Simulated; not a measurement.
Values are calculated unless marked as measured or tabulated.
Species: Sg IV. Configuration: [Rn] 5f14 6d3.

Level of theory: Dirac Kohn-Sham, relativistic LDA (MacDonald-Vosko exchange, VWN5 correlation), spin-unpolarised, spherical densities, finite nucleus; open shells fill j = l - 1/2 first; Fermi nuclear charge, rms radius 5.97 fm (estimated from 0.836 A^(1/3) + 0.57 fm) (a radial shooting solver on a logarithmic mesh with Libxc functionals).

Energy parts (hartree):
| part | energy |
|---|---|
| total | -40606.4620 |
| kinetic | 54434.3657 |
| electron-nucleus | -109225.5775 |
| Hartree | 14674.1225 |
| exchange-correlation | -489.3727 |

Orbitals (lengths in bohr, moments of r in powers of bohr; r(max) is where P^2 peaks; r(90%) holds 90 % of the orbital's charge):
1s1/2: occ. 2; eigenvalue (hartree) -6016.204; r(max) 0.006129; r(90%) 0.0207; <r^4> 9.017e-08
2s1/2: occ. 2; eigenvalue (hartree) -1191.870; r(max) 0.03868; r(90%) 0.0721; <r^4> 0.00001125
2p1/2: occ. 2; eigenvalue (hartree) -1157.691; r(max) 0.02617; r(90%) 0.0614; <r^4> 6.066e-06
2p3/2: occ. 4; eigenvalue (hartree) -870.2309; r(max) 0.03707; r(90%) 0.0778; <r^4> 0.00001528
3s1/2: occ. 2; eigenvalue (hartree) -315.0700; r(max) 0.1104; r(90%) 0.175; <r^4> 0.0004003
3p1/2: occ. 2; eigenvalue (hartree) -298.8449; r(max) 0.1010; r(90%) 0.167; <r^4> 0.0003278
3p3/2: occ. 4; eigenvalue (hartree) -230.1078; r(max) 0.1222; r(90%) 0.198; <r^4> 0.0006390
3d3/2: occ. 4; eigenvalue (hartree) -204.8525; r(max) 0.09273; r(90%) 0.175; <r^4> 0.0003883
3d5/2: occ. 6; eigenvalue (hartree) -192.2187; r(max) 0.09811; r(90%) 0.183; <r^4> 0.0004637
4s1/2: occ. 2; eigenvalue (hartree) -87.60176; r(max) 0.2442; r(90%) 0.364; <r^4> 0.007620
4p1/2: occ. 2; eigenvalue (hartree) -79.84917; r(max) 0.2387; r(90%) 0.363; <r^4> 0.007443
4p3/2: occ. 4; eigenvalue (hartree) -60.68181; r(max) 0.2782; r(90%) 0.419; <r^4> 0.01333
4d3/2: occ. 4; eigenvalue (hartree) -48.56401; r(max) 0.2641; r(90%) 0.417; <r^4> 0.01289
4d5/2: occ. 6; eigenvalue (hartree) -45.27287; r(max) 0.2747; r(90%) 0.433; <r^4> 0.01493
4f5/2: occ. 6; eigenvalue (hartree) -29.22750; r(max) 0.2262; r(90%) 0.419; <r^4> 0.01288
4f7/2: occ. 8; eigenvalue (hartree) -28.27848; r(max) 0.2307; r(90%) 0.426; <r^4> 0.01380
5s1/2: occ. 2; eigenvalue (hartree) -21.99536; r(max) 0.4903; r(90%) 0.716; <r^4> 0.1163
5p1/2: occ. 2; eigenvalue (hartree) -18.64912; r(max) 0.4970; r(90%) 0.737; <r^4> 0.1302
5p3/2: occ. 4; eigenvalue (hartree) -13.38829; r(max) 0.5737; r(90%) 0.856; <r^4> 0.2364
5d3/2: occ. 4; eigenvalue (hartree) -8.50926; r(max) 0.5990; r(90%) 0.937; <r^4> 0.3365
5d5/2: occ. 6; eigenvalue (hartree) -7.73965; r(max) 0.6220; r(90%) 0.977; <r^4> 0.3973
5f5/2: occ. 6; eigenvalue (hartree) -2.16470; r(max) 0.6977; r(90%) 1.31; <r^4> 1.351
5f7/2: occ. 8; eigenvalue (hartree) -2.02814; r(max) 0.7124; r(90%) 1.35; <r^4> 1.528
6s1/2: occ. 2; eigenvalue (hartree) -4.28598; r(max) 1.004; r(90%) 1.54; <r^4> 2.473
6p1/2: occ. 2; eigenvalue (hartree) -3.20009; r(max) 1.070; r(90%) 1.69; <r^4> 3.608
6p3/2: occ. 4; eigenvalue (hartree) -2.28056; r(max) 1.278; r(90%) 2.06; <r^4> 7.798
6d3/2: occ. 3; eigenvalue (hartree) -1.10839; r(max) 1.620; r(90%) 2.87; <r^4> 28.68
6d5/2: occ. 0; eigenvalue (hartree) -1.03987; r(max) 1.710; r(90%) 3.02; <r^4> 35.12

The highest occupied level is 6d3/2 at -30.161 eV. For comparison, the ionisation energy in NIST's Atomic Spectra Database is 35.5 eV (semi-empirical). In exact Kohn-Sham theory the highest level is minus the ionisation energy, but local and semilocal functionals leave it too shallow, through self-interaction and a potential that decays too fast; potentials with the right tail come closer. The electron density at the nucleus is 2.009e+07 e/bohr^3. The density falls to 0.001 e/bohr^3 at r = 3.59 bohr. Summed over all electrons, <r^2> = 51.15 bohr^2, which gives a Langevin (diamagnetic) susceptibility term of -40.5 x 10^-6 cm^3/mol.

Beside tabulated values, note that spin-unpolarised runs miss the spin-polarisation part of the exchange energy of open shells.

Time and hardware: the calculation behind this took 0.22 s of wall time on one thread (processor not recorded).
